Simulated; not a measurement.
`C[SiH2]CF` + `CS[SiH2]I` → `C[SiH](I)CF` + `CS[SiH3]`  (redistribution)

Program: an electronic-structure code. Geometries: PBE0-D4/def2-TZVP. ΔE: electronic, gas phase. CCSD(T)/CBS is the MP2 limit (def2-TZVPP, def2-QZVPP) plus CCSD(T) − MP2 in def2-TZVPP, frozen cores. DFT in def2-TZVPP. B3LYP here is the variant with VWN-RPA as its local correlation; programs differ in this. def2 core potentials past Kr. For I outer-core shells are correlated without core-valence functions, which leaves a few kJ/mol of doubt a bond. Each species was taken in one conformer, which may not be the lowest.

```csv
level,ΔE (kJ/mol),difference from CCSD(T)/CBS
PBE-D4,-2.2,2.1
r2SCAN-D4,-3.9,0.4
PBE0-D4,-3.4,0.9
B3LYP-D4,-3.0,1.3
ωB97X-V,-5.2,-0.9
ωB97M-V,-4.9,-0.6
B2PLYP,-4.2,0.1
PBE,-2.4,1.9
r2SCAN,-3.8,0.5
PBE0,-3.5,0.8
B3LYP,-3.4,0.9
HF/def2-TZVPP,-7.0,-2.7
MP2/def2-TZVPP,-5.6,-1.3
SCS-MP2/def2-TZVPP,-5.8,-1.5
CCSD/def2-TZVPP,-6.1,-1.8
CCSD(T)/def2-TZVPP,-5.7,-1.4
HF/def2-QZVPP,-6.9,-2.6
MP2/def2-QZVPP,-4.7,-0.4
SCS-MP2/def2-QZVPP,-5.1,-0.8
HF/CBS(def2),-6.9,-2.6
MP2/CBS(def2),-4.2,0.1
CCSD/CBS(def2),-4.7,-0.4
CCSD(T)/CBS,-4.3,0
```

Largest T1 diagnostic among the species: 0.011.

CCSD(T)/CBS has its own doubt, a few kJ/mol and more with outer-core shells, so smaller differences from it don't rank the levels.

Wall-clock times of runs on species here (9 to 11 atoms): PBE-D4/def2-TZVPP single point (4 runs), 1.1 to 4.4 s each; PBE0-D4/def2-TZVP vibrational analysis (3 runs), 39 s to 3.1 min each. They ran on 2 to 4 threads of various AMD EPYC and Arm Neoverse processors (where recorded). Some hosts were shared, and the program was a development build.
